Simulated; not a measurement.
Values are calculated unless marked as measured or tabulated.
Sg, 106 electrons, occupied as [Rn] 5f14 6d4 7s2 (the NIST ground configuration). Level of theory: scalar-relativistic Kohn-Sham, PBE, spin-polarised, spherical densities, finite nucleus; open shells are filled with parallel spins first (spin-orbit coupling, left out, can overturn this in heavy ions); Fermi nuclear charge, rms radius 5.97 fm (estimated from 0.836 A^(1/3) + 0.57 fm); hard spherical wall at 3.5 bohr (a radial shooting solver on a logarithmic mesh with Libxc functionals).

Unscreened Slater integrals over Kohn-Sham orbitals (eV). They are taken over the spin-up orbitals. Empty in this configuration: 7p.

integral     value
F0(7s,7s)   11.450
F0(7s,6d)   12.102
G2(7s,6d)   4.9214
F0(7s,5f)   14.029
G3(7s,5f)  0.99618
F0(7s,6p)   13.040
G1(7s,6p)   2.1537
F0(7s,7p)   11.212
G1(7s,7p)   6.5699
F0(6d,6d)   13.194
F2(6d,6d)   7.4759
F4(6d,6d)   5.1317
F0(6d,5f)   15.931
F2(6d,5f)   4.8973
F4(6d,5f)   2.4734
G1(6d,5f)   2.0980
G3(6d,5f)   1.7238
G5(6d,5f)   1.3415
F0(6d,6p)   14.707
F2(6d,6p)   7.4150
G1(6d,6p)   8.3423
G3(6d,6p)   5.2743
F0(6d,7p)   11.822
F2(6d,7p)   5.8965
G1(6d,7p)   2.9107
G3(6d,7p)   2.7371
F0(5f,5f)   28.275
F2(5f,5f)   14.161
F4(5f,5f)   9.3281
F6(5f,5f)   6.8856
F0(5f,6p)   20.494
F2(5f,6p)   8.3919
G2(5f,6p)   4.6771
G4(5f,6p)   3.5607
F0(5f,7p)   14.111
F2(5f,7p)   3.9363
G2(5f,7p)   1.2706
G4(5f,7p)   1.1662
F0(6p,6p)   17.573
F2(6p,6p)   9.6042
F0(6p,7p)   12.876
F2(6p,7p)   5.2070
G0(6p,7p)   1.1884
G2(6p,7p)   1.8031
F0(7p,7p)   11.075
F2(7p,7p)   6.0914

Derived for the open shells (J is the average intra-shell exchange parameter used in DFT+U). 6d: Racah B = F2/49 - 5 F4/441 = 0.09439 eV, C = 35 F4/441 = 0.4073 eV, C/B = 4.31, F4/F2 = 0.686, J = (F2 + F4)/14 = 0.9005 eV.

Cost: the run behind this took 0.33 s (wall time) on one thread (processor not recorded).
